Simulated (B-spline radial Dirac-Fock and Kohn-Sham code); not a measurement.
## Elastic scattering of 100 keV electrons by the No atom

Method: relativistic (Dirac) partial waves in the static field of the Dirac-Fock atom with Furness-McCarthy exchange, without polarisation or absorption potentials. Computed with a B-spline atomic structure program.

```csv
θ (°),dσ/dΩ (a₀²/sr),Sherman function
0,990,0.000
1,202,0.000
2,50.8,0.000
3,16.6,0.000
5,3.48,0.000
7,1.21,0.000
10,0.378,0.000
15,0.101,-0.002
20,0.0376,0.000
25,0.0169,0.009
30,0.00878,0.026
40,0.00317,0.078
50,0.00153,0.110
60,0.000914,0.076
70,0.000633,-0.029
80,0.000482,-0.175
90,0.000390,-0.328
100,0.000329,-0.462
110,0.000288,-0.556
120,0.000259,-0.600
130,0.000239,-0.592
140,0.000226,-0.534
150,0.000216,-0.435
160,0.000210,-0.307
170,0.000207,-0.158
180,0.000206,0.000
```

Q: What integrated cross sections go with this distribution?

A: The total elastic cross section is 1.05 a₀², the first transport cross section 0.00807 a₀² and the second, weighted with (3/2) sin²θ, 0.0164 a₀². The mean deflection is ⟨1 − cos θ⟩ = 0.00770, and 0.16 % of the collisions scatter beyond 90°.
